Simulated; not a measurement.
Reactions of CH₄AlBrS (`[CH3][Al]([SH])[Br]`).

Gas-phase electronic energies from the program, PBE0-D4/def2-TZVP geometries. CCSD(T)/CBS adds triple-zeta CCSD(T) − MP2 to the extrapolated MP2 energy (def2 sets, frozen cores). This one scheme is used for every species, atoms too. Double bonds are as drawn, so ΔE can hold a change between cis and trans. No spin–orbit coupling; open shells (•) take unrestricted orbitals. Spin–orbit coupling would lower the free atoms: a little for Al, C, S; clearly for Br. For Br outer-core shells are correlated without core-valence functions, so the limit isn't a true one: a few kJ/mol of doubt a bond, and 10 to 20 or more in all where bonds break to atoms. Scalar relativity is left out up to krypton. Each species was taken in one conformer, which may not be the lowest.

(1) Order these by ΔE at CCSD(T)/CBS, lowest first. (Best estimate.)
A. `[CH3][Al]([SH])[Br]` + H–F → `[F][Al]([SH])[Br]` + CH₄
B. `[CH3][Al]([SH])[Br]` + `NBF` → `[CH3][Al]([NH2])[Br]` + `FBS`
C. `[CH3][Al]([SH])[Br]` + `CCC(C)C(C)C` → `C[CH](C)[Al]([CH3])[Br]` + `CCC(C)S`
D. `[CH3][Al]([SH])[Br]` + `F/C=C/[SiH3]` → `C/C([SiH3])=C\F` + `[SH][AlH][Br]`
E. `[CH3][Al]([SH])[Br]` + H₂O → `[CH3][Al]([OH])[Br]` + H₂S
F. `[CH3][Al]([SH])[Br]` + H₂ → `[CH3][AlH][SH]` + HBr
G. `[CH3][Al]([SH])[Br]` + CH₃OH → `C[O][Al]([SH])[Br]` + CH₄
H. `[CH3][Al]([SH])[Br]` → Al• + Br• + C• + 4 H• + S•

Largest T1 diagnostic: 0.018, for Al•.

## Answers

(1) A (-1.82 eV), G (-1.37 eV), E (-0.23 eV), D (+0.45 eV), B (+0.78 eV), C (+1.47 eV), F (+1.58 eV), H (+27.81 eV).

Wall times of runs on species here (2 to 23 atoms): PBE0-D4/def2-TZVP relaxation (21 runs), 0.15 s to 6.1 min each on 2 to 4 threads, plus one NVIDIA H100 GPU for 2 of the runs; PBE0-D4/def2-TZVP vibrational analysis (18 runs), 0.15 s to 4.3 min each on 2 to 4 threads, plus one NVIDIA H100 GPU for one of the runs. They ran on various AMD EPYC, Arm Neoverse and Intel Xeon processors (where recorded). Some hosts and some GPUs were shared, and the program was a development build.
